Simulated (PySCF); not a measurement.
Caution: the highest occupied level lies above zero, a sign of self-interaction error and of too few diffuse functions.

Cartesian coordinates (Å):
```xyz
7

N     -1.6842    -0.3304     0.1001
B     -0.3382    -0.0451    -0.1107
Al     1.6034     0.3015     0.0030
H     -2.3725    -0.3538    -0.6373
H     -2.0812    -0.5383     1.0062
H      2.1884     1.8171     0.0136
H      2.6844    -0.8510    -0.3749
```
Charge -1, spin multiplicity 1.

What total energy and HOMO does PBE0-D3(BJ)/def2-TZVPD (PySCF) give?


```
Property             Value
------------  ------------
total energy  -324.2325 Ha
HOMO               1.05 eV
```
